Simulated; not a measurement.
The structure below was handed to an optimiser as a first guess. Zn(Et)(OH) (intended: SMILES C[CH2][Zn][OH]), torsions set: O9-Zn1-C2-C3 = -60 deg, Zn1-C2-C3-H6 = 180 deg.

```xyz
10

Zn     0.4708     1.3716     0.4807
C     -0.2199     0.0594    -0.8822
C     -0.1671    -1.3892    -0.4120
H      0.4122     0.1707    -1.7632
H     -1.2360     0.2963    -1.1869
H     -0.5466    -2.0709    -1.1702
H     -0.7390    -1.5339     0.5046
H      0.8694    -1.6669    -0.2025
O      0.3293     2.0573     2.0708
H      0.8269     2.7057     2.5609
```
Charge 0, spin multiplicity 1.

The numbers are results of PBE0/def2-TZVP, restricted as run, not measurements.

After 32 energy evaluations the energy has fallen by 7.28 kcal/mol and the intended bonds are there. The end point (C1): minimum. The set torsions now read -104, 180°. The C-Zn-O unit, bent in the first guess, ends nearly linear, so the first of these torsions is poorly defined and says little about the shape.

Final geometry:
```xyz
10

Zn     0.0892     1.2650     0.6915
C     -0.2549     0.0566    -0.7798
C     -0.1401    -1.4308    -0.4521
H      0.4339     0.3210    -1.5887
H     -1.2571     0.2859    -1.1567
H     -0.3515    -2.0506    -1.3299
H     -0.8407    -1.7335     0.3301
H      0.8613    -1.6980    -0.1054
O      0.2822     2.3966     2.0548
H      1.1777     2.5878     2.3361
```

Bonds are judged by distance (1.2 times the sum of covalent radii, 1.32 for bridging hydrogen, 1.5 where pieces are held stiffly; atoms across a flat four-ring of two O, N, S or halogen bridges, and doubly bridged s-block atoms, are not joined).
